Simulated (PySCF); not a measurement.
This PySCF input asks for the NMR shieldings of SMILES C=C(BO[SiH3])C(C)(C)C, C₆H₁₅BOSi; the geometry comes from GFN2-xTB.

```python
import basis_set_exchange as bse
import numpy as np
from pyscf import gto, dft
from pyscf.prop import nmr

atoms = """
C     0.785003   -0.556781   -1.448659
C     0.205579   -0.209139   -0.300297
B     1.098684   -0.115124    1.001609
O     2.413804   -0.042303    0.931400
Si    3.915882    0.044767    0.366154
C    -1.289389    0.065372   -0.197221
C    -1.925438   -0.999119    0.706832
C    -1.489898    1.455702    0.419820
C    -2.005090    0.035339   -1.551342
H     0.263065   -0.672177   -2.384120
H     1.845119   -0.754361   -1.487930
H     0.636474   -0.126506    2.088999
H     4.313501   -1.332132    0.072165
H     4.703073    0.634515    1.449224
H     3.968530    0.886296   -0.832997
H    -2.997716   -0.831849    0.786192
H    -1.758857   -1.991173    0.292603
H    -1.496361   -0.968786    1.703260
H    -2.550479    1.663142    0.548257
H    -1.004217    1.522247    1.389134
H    -1.064871    2.218394   -0.229477
H    -1.949590   -0.952625   -2.001950
H    -3.055648    0.283089   -1.413042
H    -1.572894    0.762975   -2.234129
"""
names = dict.fromkeys(["C", "B", "O", "Si", "H"], "pcSseg-1")
basis = {el: gto.basis.parse(bse.get_basis(n, elements=[el], fmt="nwchem")) for el, n in names.items()}
mol = gto.M(atom=atoms, basis=basis, charge=0, verbose=0)
mf = dft.RKS(mol, xc="PBE0")
mf.grids.level = 2
mf.grids.alignment = dft.numint.BLKSIZE   # the property module wants whole blocks of grid points
mf.conv_tol = 1e-9
mf.kernel()

calc = nmr.RKS(mf)   # GIAO
C = mf.mo_coeff
Co = C[:, mf.mo_occ > 0]
resp = mf.gen_response(singlet=True, hermi=2)
def vind(x):   # induced exchange potential for any number of trial vectors
    d = np.einsum("pi,xij,qj->xpq", C, 2 * x.reshape(-1, C.shape[1], Co.shape[1]), Co, optimize=True)
    return np.einsum("xpq,pi,qj->xij", resp(d - d.transpose(0, 2, 1)), C, Co, optimize=True).ravel()
mo1, _ = nmr.rhf.solve_mo1(calc, with_cphf=vind)
sigma = calc.kernel(mo1)
for i, s in enumerate(sigma):   # ppm
    print("%2d %-2s %9.2f" % (i, mol.atom_pure_symbol(i), np.trace(s) / 3))
```

Problem. What does it print?

Solution. 
```
 0 C      56.64
 1 C      17.15
 2 B      60.23
 3 O     194.52
 4 Si    397.55
 5 C     148.39
 6 C     155.62
 7 C     155.74
 8 C     156.16
 9 H      25.69
10 H      25.91
11 H      26.01
12 H      26.38
13 H      26.33
14 H      26.30
15 H      30.68
16 H      30.89
17 H      29.77
18 H      30.70
19 H      30.15
20 H      30.93
21 H      30.42
22 H      30.72
23 H      30.60
```

These numbers come from an equivalent density-fitted implementation of the same equations, which agrees with the script to about 0.01 ppm for H and up to a few tenths of a ppm for heavy atoms, so last digits may differ.

Size and cost of the density-fitted run: 235 basis functions, 100 s wall time on 1 thread of an Arm Neoverse N1, shared host; peak memory 1.1 GiB.
